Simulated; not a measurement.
Species: neutral vanadium. Configuration: [Ar] 3d3 4s1 4f1 (not the ground configuration).

Calculated with a radial shooting solver on a logarithmic mesh with Libxc functionals: non-relativistic Kohn-Sham, RPBE, spin-unpolarised, spherical densities, point nucleus.

Energy parts (hartree):
| part | energy |
|---|---|
| total | -943.51591 |
| kinetic | 942.70174 |
| electron-nucleus | -2231.90362 |
| Hartree | 390.55484 |
| exchange-correlation | -44.86887 |

Orbitals (lengths in bohr, moments of r in powers of bohr; r(90%) holds 90 % of the orbital's charge):
1s: occ. 2; eigenvalue (hartree) -195.9588; r(90%) 0.119; <r> 0.06703
2s: occ. 2; eigenvalue (hartree) -22.08648; r(90%) 0.482; <r> 0.3108
2p: occ. 6; eigenvalue (hartree) -18.65508; r(90%) 0.451; <r> 0.2750
3s: occ. 2; eigenvalue (hartree) -2.75676; r(90%) 1.43; <r> 0.9562
3p: occ. 6; eigenvalue (hartree) -1.82631; r(90%) 1.57; <r> 1.019
3d: occ. 3; eigenvalue (hartree) -0.40137; r(90%) 2.39; <r> 1.372
4s: occ. 1; eigenvalue (hartree) -0.32673; r(90%) 4.62; <r> 3.100
4p: occ. 0; eigenvalue (hartree) -0.18444; r(90%) 5.93; <r> 3.922
4f: occ. 1; eigenvalue (hartree) -0.01622; r(90%) 23.5; <r> 16.85
5s: occ. 0; eigenvalue (hartree) -0.07243; r(90%) 12.6; <r> 8.487

The highest occupied level is 4f at -0.441 eV. The configuration is held as typed, so some empty levels lie below it. Summed over all electrons, <r^2> = 338.7 bohr^2, which gives a Langevin (diamagnetic) susceptibility term of -268 x 10^-6 cm^3/mol.

Timing: the calculation behind this took 0.14 s of wall time on one thread (processor not recorded).
